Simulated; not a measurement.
The same group exchange along the group B, Al, In.

Gas-phase electronic energies from the program, PBE0-D4/def2-TZVP geometries. CCSD(T)/CBS is the MP2 limit (def2-TZVPP, def2-QZVPP) plus CCSD(T) − MP2 in def2-TZVPP, frozen cores. DFT in def2-TZVPP. Elements past krypton have def2 core potentials. For In outer-core shells are correlated without core-valence functions, which leaves a few kJ/mol of doubt a bond.

| reaction | r2SCAN-D4 (kJ/mol) | ωB97M-V (kJ/mol) | HF/CBS(def2) (kJ/mol) | B2PLYP (kJ/mol) |
| --- | --- | --- | --- | --- |
| `CB([SiH3])Cl` + `FC1C[SiH2]1` → `F[C@H]1C[Si@H]1[SiH3]` + `CBCl` | -35 | -31 | -32 | -33 |
| `[CH3][Al]([SiH3])[Cl]` + `FC1C[SiH2]1` → `F[C@H]1C[Si@H]1[SiH3]` + `[CH3][AlH][Cl]` | -7 | -7 | -2 | -5 |
| `[CH3][In]([SiH3])[Cl]` + `FC1C[SiH2]1` → `F[C@H]1C[Si@H]1[SiH3]` + `[CH3][InH][Cl]` | 18 | 23 | 26 | 25 |

Problem. Give the CCSD(T)/CBS values in the same order. (An estimate is asked.)

Solution. Computed: -33, -5, 23 kJ/mol.

Largest T1 diagnostic: 0.013, for `F[C@H]1C[Si@H]1[SiH3]`.

Wall times of runs on species here (7 to 12 atoms): PBE0-D4/def2-TZVPP single point (8 runs), 1.9 to 6.5 s each; PBE0-D4/def2-TZVP vibrational analysis (7 runs), 52 s to 7.9 min each. They ran on 2 to 4 threads of Arm Neoverse V1 (where recorded). Some hosts were shared with other jobs. The program was a development build.
